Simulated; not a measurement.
Excited configurations of Cf2+: one electron is placed in a higher orbital outside [Rn] 5f9. The ground configuration is [Rn] 5f10. Calculated with a radial shooting solver on a logarithmic mesh with Libxc functionals: scalar-relativistic Kohn-Sham, r2SCAN, spin-polarised, spherical densities, finite nucleus; open shells are filled with parallel spins first (spin-orbit coupling, left out, can overturn this in heavy ions); meta-GGA in the generalised Kohn-Sham scheme; Fermi nuclear charge, rms radius 5.84 fm (estimated from 0.836 A^(1/3) + 0.57 fm). Excitation = E - E(ground); binding = E(ion) - E, where the ion is the core of charge +3; n* = 3/sqrt(2 binding) in atomic units, and the quantum defect is n - n*.

| outer orbital | excitation (eV) | binding (eV) | n* | eigenvalue (eV) | <r> (bohr) |
|---|---|---|---|---|---|
| 6d | 4.290 | 19.006 | 2.538 | -14.897 | 2.498 |
| 6f | 15.625 | 7.672 | 3.995 | -6.136 | 5.910 |
| 7s | 2.832 | 20.465 | 2.446 | -17.698 | 3.180 |
| 7p | 8.763 | 14.534 | 2.903 | -12.451 | 4.114 |
| 7d | 14.139 | 9.157 | 3.657 | -7.679 | 5.934 |
| 7f | 18.254 | 5.043 | 4.928 | -4.209 | 10.28 |

The Delta-SCF ionisation energy is 23.297 eV (NIST Atomic Spectra Database: 22.4 eV, semi-empirical). Self-interaction in the functional shifts the binding energies and quantum defects, so they are the method's values and not measured ones. Open shells are spherical and high-spin; term and fine-structure splittings are not resolved. Spin-orbit splitting is averaged out at the scalar-relativistic level.

Time and hardware: 8 timed runs behind this took 0.41 to 0.73 s of wall time each (median 0.45 s), on one thread (processor not recorded).
